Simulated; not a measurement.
Reactions of `OC(F)=CBr`.

Computed with an electronic-structure code on PBE0-D4/def2-TZVP structures; ΔE is electronic, products minus reactants. CCSD(T)/CBS adds triple-zeta CCSD(T) − MP2 to the extrapolated MP2 energy (def2 sets, frozen cores). This one scheme is used for every species, atoms too. Double bonds are as drawn, so ΔE can hold a change between cis and trans. No spin–orbit coupling; open shells (•) take unrestricted orbitals. Spin–orbit coupling would lower the free atoms: a little for C, F, O; clearly for Br. Bonds to Br are less sure, by a few kJ/mol each and by 10 to 20 or more in all where they break to atoms, as the def2 sets lack core-valence functions. Scalar relativity is left out up to krypton. Each species was taken in one conformer, which may not be the lowest.

Q: Order these by ΔE at CCSD(T)/CBS, lowest first. (Estimate.)
A. `O/C(F)=C\Br` + H₂ → `F/C=C/Br` + H₂O
B. `O/C(F)=C\Br` + H₂ → `C=C(O)F` + HBr
C. `O/C(F)=C\Br` + NH₃ → `N/C=C(\O)F` + HBr
D. `O/C(F)=C\Br` → Br• + 2 C• + F• + 2 H• + O•
E. `O/C(F)=C\Br` + HBr → `F/C(Br)=C/Br` + H₂O

A: B (-18.7 kcal/mol), A (-14.2 kcal/mol), C (+3.6 kcal/mol), E (+5.6 kcal/mol), D (+647.0 kcal/mol).

Largest T1 diagnostic: 0.012, for `C=C(O)F`.

Wall times of runs on species here (2 to 9 atoms): PBE0-D4/def2-TZVP vibrational analysis (7 runs), 0.15 to 92 s each; PBE0-D4/def2-TZVP relaxation (9 runs), 0.15 to 26 s each. They ran on 2 to 4 threads of various AMD EPYC and Arm Neoverse processors (where recorded). Some hosts were shared with other jobs. The program was a development build.
